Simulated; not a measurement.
Cr(III)(chelate)3: gap (eV) at several levels, gas phase, relaxed structures. HOMO and LUMO are taken over both spins. Names give formal oxidation states. The structures are stationary points that may keep the symmetry of their start.

| species | state | geometry | PBE-D4/def2-SVP | r2SCAN-D4/def2-TZVP | PBE0-D4/def2-SVP | PBE0-D4/def2-TZVP |
| --- | --- | --- | --- | --- | --- | --- |
| Cr(OAc)3 (C6H9CrO6) | quartet | PBE-D4/def2-SVP | 2.76 | 3.69 | 6.31 | 6.51 |
| fac-Cr(formylacetonate)3 (C12H15CrO6) | quartet | PBE-D4/def2-SVP | 1.76 | 2.50 | 4.58 | 4.55 |
| Cr(3-Clacac)3 (C15H18Cl3CrO6) | quartet | PBE-D4/def2-SVP | 1.64 | 2.33 | 4.23 | 4.24 |
| mer-Cr(acnac)3 (C15H24CrN3O3) | quartet | PBE-D4/def2-SVP | 1.49 | 2.18 | 4.13 | 4.10 |
| fac-Cr(maa)3 (C15H21CrO9) | quartet | PBE-D4/def2-SVP | 2.07 | 2.89 | 4.87 | 4.90 |

(1) Estimate the column for PBE-D4/def2-TZVP.

(1) Cr(OAc)3 (C6H9CrO6) 2.76; fac-Cr(formylacetonate)3 (C12H15CrO6) 1.69; Cr(3-Clacac)3 (C15H18Cl3CrO6) 1.60; mer-Cr(acnac)3 (C15H24CrN3O3) 1.44; fac-Cr(maa)3 (C15H21CrO9) 2.03.

Over the 5 species that have every level, the mean is 1.94 at PBE-D4/def2-SVP, 1.90 at PBE-D4/def2-TZVP, 2.72 at r2SCAN-D4/def2-TZVP, 4.82 at PBE0-D4/def2-SVP, 4.86 at PBE0-D4/def2-TZVP. Orbital gaps grow with the share of exact exchange and aren't one observable across functionals.

Time and hardware: 35 timed runs behind this (inputs of 22 to 46 atoms) needed 3.7 to 39 s of wall time each (median 11 s), on one NVIDIA H100 GPU, with 2 to 4 threads of AMD EPYC 7R13. The hosts and some GPUs were shared with other jobs. The program was a development build.
